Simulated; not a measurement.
Input:
A basis named .json is the Basis Set Exchange file of that set.

Input:
```yaml
crystal:
  periodic: [false, false, false]
  atoms:
    - {symbol: B, position_ang: [-0.00000000, -0.00000000, -0.76882028]}
    - {symbol: N, position_ang: [0.00000000, 0.00000000, 0.54915734]}
basis:
  gaussian:
    orbitals: def2-QZVPP.json
hamiltonian:
  xc: {name: PBE0}
magnetization: {spin_polarized: true, initial_magnetization: 2}
```

### Question
What final total energy does it print?

### Answer
-79.34352 Eh (PBE0/def2-QZVPP). The basis has 114 functions.
